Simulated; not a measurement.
Results of a calculation; reference values are marked as such.
Species: Pr I. Configuration: [Xe] 4f3 6s1.75 7s0.25 (fractional occupations, a model configuration). Code: a radial shooting solver on a logarithmic mesh with Libxc functionals. Model: Dirac Kohn-Sham, XLYP, spin-unpolarised, spherical densities, finite nucleus; open shells fill j = l - 1/2 first; Fermi nuclear charge, rms radius 4.8919 fm.

Normalised radial functions P(r) = r R(r) (large component), r in bohr:

| r | 4d5/2 | 5s1/2 | 5p3/2 |
|---|---|---|---|
| 0.001012 | 0.0000 | 0.0356 | 0.0005 |
| 0.001197 | 0.0000 | 0.0410 | 0.0007 |
| 0.001427 | 0.0000 | 0.0473 | 0.0009 |
| 0.001688 | 0.0000 | 0.0541 | 0.0013 |
| 0.002013 | 0.0000 | 0.0621 | 0.0018 |
| 0.002381 | 0.0000 | 0.0705 | 0.0024 |
| 0.002839 | 0.0001 | 0.0802 | 0.0034 |
| 0.003359 | 0.0001 | 0.0901 | 0.0046 |
| 0.004005 | 0.0002 | 0.1011 | 0.0064 |
| 0.004738 | 0.0004 | 0.1118 | 0.0087 |
| 0.005649 | 0.0006 | 0.1229 | 0.0119 |
| 0.006683 | 0.0010 | 0.1327 | 0.0160 |
| 0.007969 | 0.0016 | 0.1413 | 0.0217 |
| 0.009502 | 0.0026 | 0.1470 | 0.0292 |
| 0.01124 | 0.0041 | 0.1483 | 0.0385 |
| 0.0134 | 0.0067 | 0.1438 | 0.0509 |
| 0.01586 | 0.0105 | 0.1319 | 0.0655 |
| 0.01891 | 0.0167 | 0.1096 | 0.0841 |
| 0.02237 | 0.0258 | 0.0777 | 0.1048 |
| 0.02667 | 0.0402 | 0.0323 | 0.1290 |
| 0.03155 | 0.0604 | -0.0214 | 0.1531 |
| 0.03762 | 0.0911 | -0.0852 | 0.1767 |
| 0.0445 | 0.1323 | -0.1471 | 0.1938 |
| 0.05307 | 0.1909 | -0.2027 | 0.2006 |
| 0.06277 | 0.2638 | -0.2346 | 0.1901 |
| 0.07485 | 0.3581 | -0.2314 | 0.1552 |
| 0.08926 | 0.4668 | -0.1791 | 0.0916 |
| 0.1056 | 0.5743 | -0.0808 | 0.0053 |
| 0.1259 | 0.6729 | 0.0610 | -0.1021 |
| 0.1489 | 0.7286 | 0.2049 | -0.2022 |
| 0.1776 | 0.7150 | 0.3190 | -0.2758 |
| 0.2101 | 0.6050 | 0.3462 | -0.2871 |
| 0.2505 | 0.3706 | 0.2552 | -0.2153 |
| 0.2963 | 0.0404 | 0.0585 | -0.0674 |
| 0.3534 | -0.3763 | -0.2075 | 0.1382 |
| 0.418 | -0.7748 | -0.4275 | 0.3243 |
| 0.4985 | -1.1084 | -0.5179 | 0.4346 |
| 0.5944 | -1.2825 | -0.3994 | 0.3990 |
| 0.7031 | -1.2721 | -0.1043 | 0.2171 |
| 0.8384 | -1.1027 | 0.3037 | -0.0854 |
| 0.9918 | -0.8519 | 0.6665 | -0.4047 |
| 1.183 | -0.5720 | 0.9089 | -0.6834 |
| 1.399 | -0.3441 | 0.9616 | -0.8354 |
| 1.668 | -0.1744 | 0.8480 | -0.8518 |
| 1.973 | -0.0778 | 0.6435 | -0.7509 |
| 2.353 | -0.0277 | 0.4118 | -0.5747 |
| 2.784 | -0.0085 | 0.2307 | -0.3930 |
| 3.319 | -0.0019 | 0.1057 | -0.2305 |
| 3.927 | -0.0003 | 0.0418 | -0.1204 |
| 4.682 | 0.0000 | 0.0127 | -0.0517 |
| 5.583 | 0.0000 | 0.0030 | -0.0182 |
| 6.605 | 0.0000 | 0.0006 | -0.0055 |
| 7.876 | 0.0000 | 0.0001 | -0.0012 |
| 9.316 | 0.0000 | 0.0000 | -0.0002 |
| 11.11 | 0.0000 | 0.0000 | 0.0000 |
| 13.14 | 0.0000 | 0.0000 | 0.0000 |
| 15.67 | 0.0000 | 0.0000 | 0.0000 |
| 18.54 | 0.0000 | 0.0000 | 0.0000 |
| 22.1 | 0.0000 | 0.0000 | 0.0000 |
| 26.15 | 0.0000 | 0.0000 | 0.0000 |
| 31.18 | 0.0000 | 0.0000 | 0.0000 |
| 36.88 | 0.0000 | 0.0000 | 0.0000 |
| 43.98 | 0.0000 | 0.0000 | 0.0000 |

4d5/2: eigenvalue -109.25 eV, 1 radial node at r = 0.302 bohr, <r> = 0.732 bohr, 90 % of the charge inside 1.10 bohr. 5s1/2: eigenvalue -39.488 eV, 4 radial nodes at r = 0.0296, 0.117, 0.309, 0.737 bohr, <r> = 1.51 bohr, 90 % of the charge inside 2.17 bohr. 5p3/2: eigenvalue -21.138 eV, 3 radial nodes at r = 0.107, 0.315, 0.801 bohr, <r> = 1.80 bohr, 90 % of the charge inside 2.65 bohr.

Run time: the calculation behind this took 0.15 s of wall time on one thread of Arm Neoverse V2. The host was shared, so the time is rough.
